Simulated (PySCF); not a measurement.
ClCrO2 (SMILES [O]=[Cr](=[O])[Cl]), doublet (typed; the unrestricted solution is spin-contaminated), at a GFN2-xTB geometry (such geometries of metal compounds can be far from the true shape) (the multiplicity is a formal guess), atoms displaced at random by about 0.03 Å a coordinate.

The PySCF input:
```python
from pyscf import gto, scf

mol = gto.Mole()
mol.atom = '''
    Cr    0.187925   -0.227638    0.244975
    O     1.677597   -0.627409   -0.249798
    O    -0.484450   -0.884041    1.436787
    Cl   -0.823485    1.084598   -0.896437
'''
mol.basis = 'sto-3g'
mol.charge = 0
mol.spin = 1
mol.verbose = 4
mol.build()

mf = scf.UHF(mol)
mf.kernel()
g = mf.nuc_grad_method()
grad = g.kernel()
```

Question: What does this run give for the number of basis functions, dipole moment?

Answer: 
number of basis functions: 37
dipole moment: 0.91 D

These values belong to the state on which the SCF converged, which isn't shown to be the lowest.
